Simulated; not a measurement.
Species: Th LXXXVI. Configuration: [He] 2s2 2p1.

All-electron calculation, Dirac Kohn-Sham, PBE, spin-unpolarised, spherical densities, point nucleus; open shells fill j = l - 1/2 first. Program: a radial shooting solver on a logarithmic mesh with Libxc functionals.

Energy parts (hartree):
part                       energy
total                 -12551.9568
kinetic                16869.9527
electron-nucleus      -29679.5037
Hartree                  364.9409
exchange-correlation    -107.3467

Orbitals (lengths in bohr, moments of r in powers of bohr; r(max) is where P^2 peaks; r(90%) holds 90 % of the orbital's charge):
\begin{tabular}{lrrrrrr}
orbital & occ. & eigenvalue (hartree) & r(max) & r(90%) & <r^4> & <r^2> \\ \hline
1s1/2 & 2 & -4451.510 & 0.008423 & 0.0259 & 2.159e-07 & 0.0002761 \\
2s1/2 & 2 & -1109.019 & 0.04913 & 0.0889 & 0.00002585 & 0.003839 \\
2p1/2 & 1 & -1095.339 & 0.03500 & 0.0766 & 0.00001436 & 0.002615 \\
2p3/2 & 0 & -957.4024 & 0.04326 & 0.0885 & 0.00002539 & 0.003639 \\
3s1/2 & 0 & -468.8632 & 0.1298 & 0.197 & 0.0006438 & 0.02088 \\
3p1/2 & 0 & -464.5849 & 0.1185 & 0.187 & 0.0005062 & 0.01809 \\
3p3/2 & 0 & -424.2276 & 0.1324 & 0.205 & 0.0007335 & 0.02201 \\
3d3/2 & 0 & -420.9845 & 0.09824 & 0.176 & 0.0003885 & 0.01534 \\
3d5/2 & 0 & -411.0997 & 0.1021 & 0.181 & 0.0004363 & 0.01640 \\
\end{tabular}

The highest occupied level is 2p1/2 at -29806 eV. Summed over all electrons, <r^2> = 0.01085 bohr^2, which gives a Langevin (diamagnetic) susceptibility term of -0.00859 x 10^-6 cm^3/mol.

The calculation behind this took 0.03 s of wall time on one thread (processor not recorded).
